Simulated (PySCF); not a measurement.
Br2Sb (SMILES [Br][Sb+][Br]), charge +1, singlet, geometry from GFN2-xTB (all electrons, no relativity).

PySCF was given this input:
```python
from pyscf import gto, scf

mol = gto.M(
    atom='''
Sb    0.80022647    0.43653749    0.25183252
Br   -0.95108613    1.05498921   -1.39399681
Br   -0.21495815   -1.69108670    1.02704085
''',
    basis='sto-3g',
    charge=1,
    verbose=4,
)

mf = scf.RHF(mol)
mf.kernel()
```

Question: What does this run give for the total energy, HOMO energy, HOMO-LUMO gap, nuclear repulsion energy?

Answer: 
```json
{
 "total_energy": "-11340.559766 Ha",
 "HOMO energy": "-14.05 eV",
 "HOMO-LUMO gap": "8.31 eV",
 "nuclear_repulsion_energy": "934.8644 Eh"
}
```
